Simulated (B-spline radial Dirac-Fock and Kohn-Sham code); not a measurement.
Elastic scattering of 24.5 keV electrons by neutral actinium

Level of theory: relativistic (Dirac) partial waves in the static field of the Dirac-Fock atom with Furness-McCarthy exchange, without polarisation or absorption potentials; a radial finite-basis atomic code.

Input file task.json (cfg lists n, l and occupation; rrms is the nuclear radius in fm):

```json
{"items": [{
  "Z": 89,
  "q": 0,
  "cfg": [[1, 0, 2], [2, 0, 2], [2, 1, 6], [3, 0, 2], [3, 1, 6], [3, 2, 10], [4, 0, 2], [4, 1, 6], [4, 2, 10], [4, 3, 14], [5, 0, 2], [5, 1, 6], [5, 2, 10], [6, 0, 2], [6, 1, 6], [6, 2, 1], [7, 0, 2]],
  "A": 227,
  "rrms": 5.6697,
  "do": "elastic",
  "energies": [[24500.0, 0]],
  "theta": [0, 0.5, 1, 2, 4, 8, 12, 16, 24, 32, 45, 60, 75, 90, 105, 120, 135, 150, 165, 180]
}]}
```

Run with: `python xray2_run.py task.json out`

| θ (°) | dσ/dΩ (Å²/sr) | Sherman function |
| --- | --- | --- |
| 0 | 339 | 0.000 |
| 0.5 | 250 | 0.000 |
| 1 | 128 | 0.000 |
| 2 | 36.6 | 0.000 |
| 4 | 6.56 | 0.000 |
| 8 | 0.860 | 0.001 |
| 12 | 0.253 | 0.001 |
| 16 | 0.105 | -0.001 |
| 24 | 0.0322 | -0.010 |
| 32 | 0.0134 | -0.012 |
| 45 | 0.00451 | 0.038 |
| 60 | 0.00182 | 0.132 |
| 75 | 0.000965 | 0.100 |
| 90 | 0.000661 | -0.110 |
| 105 | 0.000569 | -0.323 |
| 120 | 0.000569 | -0.391 |
| 135 | 0.000604 | -0.339 |
| 150 | 0.000645 | -0.235 |
| 165 | 0.000675 | -0.118 |
| 180 | 0.000686 | 0.000 |

The total elastic cross section is 0.758 Å², the first transport cross section 0.0146 Å² and the second, weighted with (3/2) sin²θ, 0.0263 Å². The mean deflection is ⟨1 − cos θ⟩ = 0.0193, and 0.50 % of the collisions scatter beyond 90°.

On this grid of angles the cross section has a minimum near 120°.

Values without a named source are computed, but for edge energies of neutral atoms, which are taken from tables.
